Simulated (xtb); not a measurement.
1-butanol (C₄H₁₀O), SMILES C(CC)CO. All values are semi-empirical tight-binding results from xtb (GFN2-xTB unless named), good for trends rather than for accurate numbers. Coordinates come from a GFN2-xTB optimisation. One conformer was computed; it need not be the lowest.

Optimised geometry:

Bond lengths (Å): C1–C2 1.524, C1–H6 1.088, C1–H7 1.088, C1–H8 1.088, C2–C3 1.525, C2–H9 1.093, C2–H10 1.093, C3–C4 1.525, C3–H11 1.091, C3–H12 1.091, C4–O5 1.412, C4–H13 1.100, C4–H14 1.100, O5–H15 0.962. Bond angles (°): C2–C1–H6 110.5, C2–C1–H7 110.6, C2–C1–H8 110.5, H6–C1–H7 108.4, H6–C1–H8 108.3, H7–C1–H8 108.4, C1–C2–C3 111.6, C1–C2–H9 109.4, C1–C2–H10 109.4, C3–C2–H9 109.3, C3–C2–H10 109.3, H9–C2–H10 107.6, C2–C3–C4 112.1, C2–C3–H11 110.1, C2–C3–H12 110.1, C4–C3–H11 108.4, C4–C3–H12 108.4, H11–C3–H12 107.6, C3–C4–O5 108.5, C3–C4–H13 109.7, C3–C4–H14 109.7, O5–C4–H13 110.4, O5–C4–H14 110.4, H13–C4–H14 108.1, C4–O5–H15 109.2.

The point group as xtb finds it is Cs. The orbital gap is 12.11 eV and the dipole moment is 1.69 D. The zero-point energy is 84.4 kcal/mol. The G − E(el) at 298.15 K (modified RRHO) comes out as 65.3 kcal/mol and the static polarisability (D4 model) comes out as 56.5 bohr³. The solvation energy, GFN2-xTB/ALPB(water) comes out as -4.7 kcal/mol and the solvation energy, GFN2-xTB/ALPB(hexane) is -4.4 kcal/mol.

Computed IR lines (harmonic; lines under 4 % of the strongest left out, lines within 3 cm⁻¹ merged):
ν (cm⁻¹): 292 (vs), 420 (w), 778 (w), 939 (w), 1078 (m), 1105 (w), 1162 (w), 1217 (m), 1287 (m), 1357 (w), 1384 (w), 2848 (s), 2882 (m), 2963 (m), 2979 (m), 2989 (m), 3000 (m), 3035 (s), 3041 (m), 3566 (w) (against the strongest line: vs over 80 %, s over 45 %, m over 15 %, w over 4 %, vw less)

Computed atomic charges and the Wiberg bond orders between heavy atoms:
charges (e) C1 -0.10, C2 -0.06, C3 -0.07, C4 0.09, O5 -0.44, H6 0.04, H7 0.04, H8 0.04, H9 0.03, H10 0.03, H11 0.05, H12 0.05, H13 0.01, H14 0.01, H15 0.28. Bond orders C1–C2 1.02, C2–C3 1.01, C3–C4 1.00, C4–O5 0.99.
